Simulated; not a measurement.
Results of a calculation; reference values are marked as such.
Md I, 101 electrons, occupied as [Rn] 5f13 7s1.5 7p0.5 (fractional occupations, a model configuration). Code: a radial shooting solver on a logarithmic mesh with Libxc functionals. Model: Dirac Kohn-Sham, PBE, spin-unpolarised, spherical densities, point nucleus; open shells fill j = l - 1/2 first.

Normalised radial functions P(r) = r R(r) (large component), r in bohr:

```
   r/bohr * 6p3/2, o 5f5/2, + 7p1/2 (the largest magnitude, 1.04, reaches the edge; | marks zero, & curves that meet)
 0.002728                             &
 0.003227                             &
 0.003817                             &
 0.004516                             &*
 0.005385                             &*
  0.00637                             o&
 0.007535                             o&
 0.008913                             o+*
  0.01063                             o+*
  0.01257                             o+ *
  0.01487                             o+ *
  0.01759                             o+  *
  0.02098                             o+  *
  0.02482                             o+  *
  0.02936                             o+  *
  0.03473                             o+  *
  0.04141                             +o *
  0.04899                             +&
  0.05795                            &| o
  0.06855                          * +|  o
  0.08174                        *   +|    o
  0.09669                       *    +|      o
   0.1144                        *   +|        o
   0.1353                          *  +          o
   0.1613                             |&           o
   0.1909                             | +  *        o
   0.2258                             | +     *     o
   0.2671                             |+      *  o
   0.3185                             +  * o
   0.3767                          *& |
   0.4457                   o*     +  |
   0.5272           o     *         + |
   0.6286     o             *        +|
   0.7436  o                        * | +
   0.8797  o                          |   +  *
    1.041     o                       |    +          *
    1.241         o                   |   +                 *
    1.468             o               | +                    *
    1.736                 o           +                    *
    2.054                     o   +   |                *
    2.449                      + o    |           *
    2.897                   +      o  |       *
    3.427                  +        o |   *
    4.054                 +          o| *
    4.835                 +          o|*
    5.719                  +          &
    6.765                    +        &
    8.003                       +     &
    9.543                         +   &
    11.29                           + &
    13.35                            +&
     15.8                            +&
    18.84                             &
    22.28                             &
```

6p3/2: eigenvalue -22.609 eV, 4 radial nodes at r = 0.0554, 0.155, 0.350, 0.776 bohr, <r> = 1.67 bohr, 90 % of the charge inside 2.45 bohr. 5f5/2: eigenvalue -7.094 eV, 1 radial node at r = 0.361 bohr, <r> = 1.07 bohr, 90 % of the charge inside 1.72 bohr. 7p1/2: eigenvalue -1.615 eV, 5 radial nodes at r = 0.0442, 0.132, 0.304, 0.662, 1.69 bohr, <r> = 5.27 bohr, 90 % of the charge inside 8.09 bohr.

The calculation behind this needed 0.33 s (wall time) on one thread (processor not recorded).
